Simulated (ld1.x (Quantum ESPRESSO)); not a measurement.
# Pseudopotential generation for cadmium (Cd): ultrasoft, LDA (PZ), fully relativistic.

- Element: cadmium (Cd)
- Generator: ld1.x (Quantum ESPRESSO) 7.5
- Type: ultrasoft
- Functional: LDA (PZ)
- Relativity: fully relativistic
- Frozen core: [Kr] 4d10
- Valence charge: 2
- Reference configuration: 5s2 5p0
- Partial waves: 5s (bound): rcut 1.80, rcutus 1.95 bohr; 5s channel at 0.15 Ry: rcut 1.80, rcutus 1.95 bohr; 5p (bound, empty): rcut 2.55, rcutus 3.45 bohr; 5p channel at 1.25 Ry: rcut 2.55, rcutus 3.45 bohr; 5d channel at 0.45 Ry: rcut 2.50, rcutus 3.10 bohr
- Local potential: all-electron potential smoothed inside 3.20 bohr (lloc = -1)
- Core correction: none
- Augmentation charge: built from norm-conserving waves at rcut, not smoothed further

Open shells are filled in proportion to 2j + 1 (rel_dist='average').

All-electron outer shells of the reference configuration (LDA (PZ), scalar-relativistic, ld1.x):

```tsv
shell	level (eV)	outermost node (bohr)	outermost maximum (bohr)
4p	-66.99	0.43	0.84
4d	-11.90	0.42	0.98
5s	-5.96	1.07	2.32
5p	-1.33	1.20	3.25
```

Question: Is a potential produced?

Answer: No. ld1.x (Quantum ESPRESSO) 7.5 stopped with "run_pseudo: Errors in PS-KS equation": the pseudo-atom solver did not find the valence states with the expected number of nodes, which is the usual sign of a ghost state. Before that it printed "Warning: n=1, l=0 expected 0 nodes, found 1".

Time and hardware: the run behind this lasted 1.5 s of wall time on one thread (processor not recorded).
